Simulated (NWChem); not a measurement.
```tsv
	SMILES	formula	geometry optimised at
A	[SH][Be][SH]	BeH2S2	PBE0/def2-SVP
B	[Br][Be][Br]	BeBr2	PBE0/def2-SVP
C	[Zn]([Br])[Br]	ZnBr2	PBE0/def2-SVP
D	[Si](O)O	SiH2O2, singlet	PBE0/def2-SVP
```

Rank by vertical ionisation energy (ΔSCF), lowest first, as NWChem gives it at B3LYP/def2-SVP. Flexible species stand in one conformer each, which need not be the lowest.

D (9.59 eV), A (9.81 eV), C (10.38 eV), B (10.88 eV)
